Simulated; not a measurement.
The calcium ion Ca+, 19 electrons, occupied as [Ar] 4s1 (the NIST ground configuration). Method: Dirac Kohn-Sham, PBE, spin-unpolarised, spherical densities, point nucleus; computed with a radial shooting solver on a logarithmic mesh with Libxc functionals.

Radial electron density D(r) = 4 pi r^2 rho(r):

| r (bohr) | D(r) (e/bohr) |
|---|---|
| 0.005608 | 1.773 |
| 0.007361 | 2.832 |
| 0.009585 | 4.368 |
| 0.01258 | 6.637 |
| 0.01638 | 9.617 |
| 0.0215 | 13.44 |
| 0.028 | 17.52 |
| 0.03675 | 21.29 |
| 0.04786 | 23.39 |
| 0.06282 | 23.00 |
| 0.0818 | 20.38 |
| 0.1074 | 17.55 |
| 0.1398 | 17.57 |
| 0.1835 | 21.13 |
| 0.2389 | 24.46 |
| 0.3136 | 22.48 |
| 0.4084 | 15.00 |
| 0.5361 | 7.744 |
| 0.698 | 6.100 |
| 0.9162 | 7.592 |
| 1.193 | 7.067 |
| 1.566 | 4.066 |
| 2.039 | 1.583 |
| 2.676 | 0.6011 |
| 3.485 | 0.3684 |
| 4.574 | 0.1904 |
| 5.957 | 0.05504 |
| 7.819 | 0.006720 |
| 10.18 | 0.0003134 |

D(r) has 3 maxima, at r = 0.0527, 0.255, 1.00 bohr, and minima at 0.123, 0.660 bohr, inside which lie 2.16, 10.35 electrons.

The calculation behind this took 0.08 s (wall time) on one thread (processor not recorded).
